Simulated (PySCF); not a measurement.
PySCF was given this input:
```python
from pyscf import gto, scf, dft

mol = gto.M(
    atom='''
C    -0.358063    1.286733   -0.481565
C     0.036637    0.041056   -0.014638
C     1.400395   -0.209393    0.035579
C    -0.952952   -0.982530    0.410910
H    -1.405876    1.556454   -0.543220
H     0.359907    2.033301   -0.796579
H     1.782675   -1.157883    0.394979
H     2.129815    0.527452   -0.276067
H    -1.898598   -0.531072    0.696651
H    -1.148743   -1.666452   -0.416384
H    -0.575288   -1.576995    1.238900
''',
    basis='6-31g*',
    charge=1,
    spin=0,
    verbose=4,
)

mf = dft.RKS(mol)
mf.xc = 'b3lyp5'
mf.kernel()
```

Question: What does this run give for the number of basis functions, nuclear repulsion energy, HOMO-LUMO gap, Mulliken (on the basis functions themselves) charges in atom order?

Answer: 
The number of basis functions is 70, the nuclear repulsion energy is 113.1125 Eh and the HOMO-LUMO gap comes out as 4.28 eV. The Mulliken (on the basis functions themselves) charges in atom order comes out as C1 -0.20, C2 0.20, C3 -0.20, C4 -0.54, H5 0.27, H6 0.26, H7 0.27, H8 0.26, H9 0.22, H10 0.23, H11 0.22.
